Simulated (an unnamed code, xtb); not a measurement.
One start, two levels: Cu2F2, start arrangement: two intended bridges, folded.

```xyz
4

Cu    -0.0341    -1.1416    -0.8146
Cu     0.7817     0.5877     1.0057
F      0.2916     0.8684    -0.9558
F     -1.0390    -0.3145     0.7645
```
Charge 0, spin multiplicity 1.

With GFN2-xTB in xtb the first stationary point (minimum) lies 0.77 eV below the start; the atoms rearrange to a network that is planar, 4 bonds (2 Cu with 2 neighbours, 2 F with 2 neighbours); point group D2h.

**Question.** What does B3LYP (VWN5)-D3(BJ)/def2-TZVP, restricted as run in the unnamed code give from the same start?

**Answer.** The same connectivity: the first stationary point (minimum) lies 0.91 eV below the start; the atoms rearrange to a network that is planar, 4 bonds (2 Cu with 2 neighbours, 2 F with 2 neighbours); point group D2h.
Bonds (Å): Cu1–F3 1.988, Cu1–F4 1.988, Cu2–F3 1.988, Cu2–F4 1.988; angles (°): F3–Cu1–F4 101.4, F3–Cu2–F4 101.4, Cu1–F3–Cu2 78.6, Cu1–F4–Cu2 78.6.  Bonds are judged by distance (1.2 times the sum of covalent radii, 1.32 for bridging hydrogen, 1.5 where pieces are held stiffly; atoms across a flat four-ring of two O, N, S or halogen bridges, and doubly bridged s-block atoms, are not joined).
